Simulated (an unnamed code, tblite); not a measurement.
Cost and result up the ladder for FeCl naphthalocyanine (C48H24ClFeN8) (82 atoms). Total charge 0; sextet. Geometry: PBE-D4/def2-SVP.

```xyz
82

C     0.573   -9.034    0.084
C     1.776   -8.852   -0.652
C     2.250   -7.576   -0.912
C     1.548   -6.421   -0.456
C     2.025   -5.105   -0.726
C     1.294   -4.026   -0.259
C     0.084   -4.208    0.480
C    -0.409   -5.472    0.761
C     0.318   -6.606    0.296
C    -0.136   -7.935    0.546
C    -0.411   -2.868    0.793
N    -1.533   -2.642    1.465
C    -2.054   -1.434    1.654
N    -1.590   -0.230    1.162
C    -2.455    0.777    1.545
N    -2.384    2.066    1.233
C    -1.400    2.606    0.524
N    -0.250    1.986    0.080
C     0.504    2.893   -0.637
N     1.668    2.677   -1.237
C     2.251    1.486   -1.323
N     1.758    0.274   -0.878
C     2.650   -0.725   -1.213
N     2.519   -2.031   -1.005
C     1.493   -2.581   -0.368
N     0.458   -1.931    0.272
C     3.797   -0.135   -1.903
C     4.941   -0.690   -2.451
C     5.880    0.170   -3.090
C     7.081   -0.336   -3.671
C     7.987    0.508   -4.295
C     7.734    1.905   -4.365
C     6.578    2.435   -3.811
C     5.621    1.600   -3.162
C     4.430    2.135   -2.592
C     3.543    1.270   -1.973
C    -0.188    4.181   -0.660
C     0.129    5.400   -1.236
C    -0.779    6.487   -1.080
C    -0.514    7.767   -1.650
C    -1.406    8.818   -1.498
C    -2.609    8.636   -0.762
C    -2.900    7.406   -0.192
C    -2.010    6.301   -0.328
C    -2.304    5.032    0.250
C    -1.398    3.998    0.078
C    -3.539    0.202    2.342
C    -4.653    0.766    2.942
C    -5.554   -0.086    3.645
C    -6.719    0.429    4.288
C    -7.591   -0.406    4.969
C    -7.337   -1.804    5.039
C    -6.215   -2.342    4.427
C    -5.294   -1.515    3.717
C    -4.140   -2.060    3.082
C    -3.284   -1.202    2.411
H     0.205  -10.051    0.286
H     2.331   -9.731   -1.015
H     3.182   -7.433   -1.481
H     2.954   -4.951   -1.294
H    -1.342   -5.598    1.329
H    -1.069   -8.073    1.115
H     5.122   -1.774   -2.394
H     7.275   -1.418   -3.616
H     8.908    0.098   -4.738
H     8.460    2.567   -4.863
H     6.379    3.517   -3.865
H     4.219    3.214   -2.644
H     1.064    5.527   -1.803
H     0.418    7.905   -2.219
H    -1.183    9.798   -1.946
H    -3.310    9.477   -0.647
H    -3.832    7.263    0.378
H    -3.232    4.876    0.820
H    -4.840    1.848    2.874
H    -6.913    1.512    4.232
H    -8.485    0.010    5.458
H    -8.036   -2.458    5.582
H    -6.016   -3.423    4.480
H    -3.935   -3.140    3.123
Fe    0.372    0.099    0.635
Cl    1.471    0.386    2.514
```

The unnamed code on 11 threads of AMD EPYC 7R13 on a shared host and a whole NVIDIA H100 80GB HBM3; xTB runs through tblite. Times are rough, summed over both states, and most runs start from the orbitals of an earlier one. PBE0-D4/def2-TZVP serves as the yardstick here, not as an exact answer. The other state is a quartet at its own geometry.

The xTB rows come from tblite. Single mean-field runs in def2-TZVP are fitted with def2-universal-jkfit.

Run but left out: HF/STO-3G, HF/def2-SVP, BHLYP-D4/def2-TZVP, MP2/def2-SVP (sextet: ⟨S²⟩ 9.26 to 17.42, where a pure state has 8.75).

xTB has no spin-polarisation term.

```csv
level,functions,wall time,quartet − sextet (eV),difference from PBE0-D4/def2-TZVP (eV)
GFN2-xTB,266,–,-1.21,-1.18
GFN1-xTB,290,–,-1.55,-1.52
PBE-D4/def2-TZVP (with forces),1962,61 s,-0.55,-0.52
r2SCAN-D4/def2-TZVP,1962,79 s,-0.09,-0.06
PBE0-D4/def2-TZVP,1962,2.1 min,-0.03,0.00
```
